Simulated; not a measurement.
Trial structure: NbO, multiplicity 6.

```xyz
2

Nb     0.0269    -0.0491    -0.8534
O     -0.0269     0.0491     0.8534
```
Charge 0, spin multiplicity 6.

### Question
Does this structure survive relaxation with B3LYP (VWN5)/def2-TZVP with def2 ECPs, unrestricted, and what comes out?

### Answer
After 5 energy evaluations the energy has fallen by 1.18 eV and the intended bonds are there. The end point (C∞v): minimum.

Final geometry:
Bond lengths (Å): Nb1–O2 1.985.

At this level the state lies 3.73 eV above the end found at multiplicity 4. At the end point <S²> = 8.75. Spin–orbit coupling is left out, which matters for heavy atoms. Bonds are judged by distance (1.2 times the sum of covalent radii, 1.32 for bridging hydrogen, 1.5 where pieces are held stiffly; atoms across a flat four-ring of two O, N, S or halogen bridges, and doubly bridged s-block atoms, are not joined).
